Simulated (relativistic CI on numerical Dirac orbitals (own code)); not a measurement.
## Ions with 75 electrons, Cm21+ to Lr28+

These numbers are calculated, not measured: Dirac-Coulomb-Breit CI, separate exchange-only KLI orbitals for each configuration, a model potential for QED, unscaled Slater integrals (own radial code, finite nucleus).

CI space (outside the closed core [Kr] 4d10 4f14): 5s2.5p6.5d7, 5s2.5p6.5d6.6s, 5s2.5p6.5d6.5f, 5s2.5p5.5d8, 5s.5p6.5d8, 5s2.5p6.5d5.6s2, 5s2.5p6.5d6.6p. Double excitations out of closed p, d and f shells are left out; levels of such configurations are missing from the list, as are those of other unlisted configurations, and high levels can miss mixing partners.

Energies above each ion's lowest level, in cm⁻¹. Levels are followed by their leading LS label, which can pass from one level to another where the coupling changes.

| Ion | 5s2.5p6.5d7 4F_9/2 | 5s2.5p6.5d7 2P_3/2 | 5s2.5p6.5d7 2D_5/2 | 5s2.5p6.5d7 4F_7/2 | 5s2.5p6.5d7 4P_3/2 | 5s2.5p6.5d7 4P_5/2 | 5s2.5p6.5d7 4P_1/2 |
| --- | --- | --- | --- | --- | --- | --- | --- |
| Cm21+ | 0.0 | 23708.8 | 37696.6 | 97073.3 | 115904.1 | 119671.5 | 123574.3 |
| Bk22+ | 0.0 | 24269.2 | 38866.8 | 105527.0 | 124841.5 | 128773.7 | 132618.4 |
| Cf23+ | 0.0 | 24828.6 | 40024.2 | 114444.5 | 134236.4 | 138333.3 | 142123.0 |
| Es24+ | 0.0 | 25387.4 | 41169.5 | 123840.6 | 144104.3 | 148365.8 | 152103.4 |
| Fm25+ | ? | ? | ? | ? | ? | ? | ? |
| Md26+ | 0.0 | 26503.6 | 43427.7 | 144132.0 | 165324.9 | 169913.9 | 173556.5 |
| No27+ | 0.0 | 27061.4 | 44542.0 | 155058.8 | 176710.0 | 181462.1 | 185061.5 |
| Lr28+ | 0.0 | 27619.0 | 45647.5 | 166529.0 | 188634.9 | 193549.4 | 197108.2 |

Problem. Fill in the row of Fm25+.

Solution. 5s2.5p6.5d7 4F_9/2 0.0, 5s2.5p6.5d7 2P_3/2 25945.7, 5s2.5p6.5d7 2D_5/2 42303.8, 5s2.5p6.5d7 4F_7/2 133731.4, 5s2.5p6.5d7 4P_3/2 154461.9, 5s2.5p6.5d7 4P_5/2 158887.4, 5s2.5p6.5d7 4P_1/2 162576.1 (cm⁻¹).

The lowest level keeps the configuration 5s2.5p6.5d7 and J = 9/2 throughout.

Timing: 8 timed runs behind this took 0.63 to 0.67 s of wall time each (median 0.65 s), on one thread of Intel Xeon Platinum 8488C (Sapphire Rapids). The hosts were shared with other jobs, which can slow a run.
